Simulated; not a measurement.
Reactions of C$_{3}$H$_{10}$AlB (`CC[BH][AlH][CH3]`).

Program: an electronic-structure code. Geometries: PBE0-D4/def2-TZVP. ΔE: electronic, gas phase. CBS: MP2 limit from def2 TZ/QZ plus the TZ coupled-cluster correction, frozen cores. This one scheme is used for every species. Functionals use def2-TZVPP. For As outer-core shells are correlated without core-valence functions, which leaves a few kJ/mol of doubt a bond. Scalar relativity is left out up to krypton. Each species was taken in one conformer, which may not be the lowest.

| reaction | r2SCAN-D4 (kcal/mol) | MP2/CBS(def2) (kcal/mol) | CCSD(T)/CBS(def2) (kcal/mol) |
| --- | --- | --- | --- |
| `CC[BH][AlH][CH3]` + `S[SiH2]Cl` → `CCS[SiH2]Cl` + `[BH2][AlH][CH3]` | 9.8 | 8.5 | 8.9 |
| `CC[BH][AlH][CH3]` + `F[Si](S)(Cl)Cl` → `CS[Si](F)(Cl)Cl` + `CC[BH][AlH2]` | 10.4 | 10.5 | 10.3 |
| `CC[BH][AlH][CH3]` + `N[AsH2]` → `CC[AsH]N` + `[BH2][AlH][CH3]` | 4.3 | 2.0 | 2.7 |
| `CC[BH][AlH][CH3]` + `C#CC[SiH3]` → `[CH3][AlH][SiH3]` + `C#CCBCC` | -15.2 | -13.3 | -13.3 |
| `CC[BH][AlH][CH3]` + `NB(O)O[SiH3]` → `COB(N)O[SiH3]` + `CC[BH][AlH2]` | 21.2 | 23.5 | 21.5 |
| `CC[BH][AlH][CH3]` + `F[SiH2]N[SiH3]` → `CCBN[SiH3]` + `[CH3][AlH][SiH2]F` | -21.6 | -19.5 | -20.2 |

Largest T1 diagnostic: 0.012, for `C#CC[SiH3]`.

Wall-clock times of runs on species here: PBE0-D4/def2-TZVP vibrational analysis (10 runs), 44 s to 3.8 min each. They ran on 2 to 4 threads of various AMD EPYC, Arm Neoverse and Intel Xeon processors (where recorded), plus one NVIDIA H100 GPU for one of the runs. Some shared hosts and GPUs; development build.
